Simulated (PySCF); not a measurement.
How methods differ on the ionisation energy of Ra⁵⁵⁺

Ra⁵⁵⁺ [Ar] 3d10 4s2 4p3 [4p1/2^2 4p3/2^1, M_J = 3/2] → Ra⁵⁶⁺ [Ar] 3d10 4s2 4p2 [4p1/2^2, M_J = 0], as a difference of total energies. Computed with PySCF 2.14 in an even-tempered Gaussian basis (16 s from 8.9 bohr⁻², ratio 2.8; 14 p from 12 bohr⁻², ratio 2.8; 8 d from 21 bohr⁻², ratio 2.8; 4 f from 49 bohr⁻², ratio 3), with the two-component X2C-1e Hamiltonian. Correlated levels: [Ne] frozen; the 78 highest virtual spinors dropped. "Screened" scales the spin-orbit matrix elements by Boettger's factors to mimic the two-electron term; Breit and QED terms are absent.

```
                    method  ionisation energy (eV)
           GHF (spin-free)                  3439.4
          GMP2 (spin-free)                  3440.3
 GHF (screened spin-orbit)                  3362.3
GMP2 (screened spin-orbit)                  3363.3
```

Breit and QED terms and the two-electron picture change are absent.

The spin-free rows relax to the high-spin LS determinant and lack the spin-orbit shift.

The labels give the starting determinants; with spin-orbit coupling the two ends relaxed to ⟨J²⟩ = 3.75, ⟨L²⟩ = 2.69, ⟨S²⟩ = 1.57 and ⟨J²⟩ = 0.00, ⟨L²⟩ = 1.42, ⟨S²⟩ = 1.42.

For comparison: 3368 ± 5 eV (theoretical estimate listed by NIST; NIST Atomic Spectra Database, ionization energies).
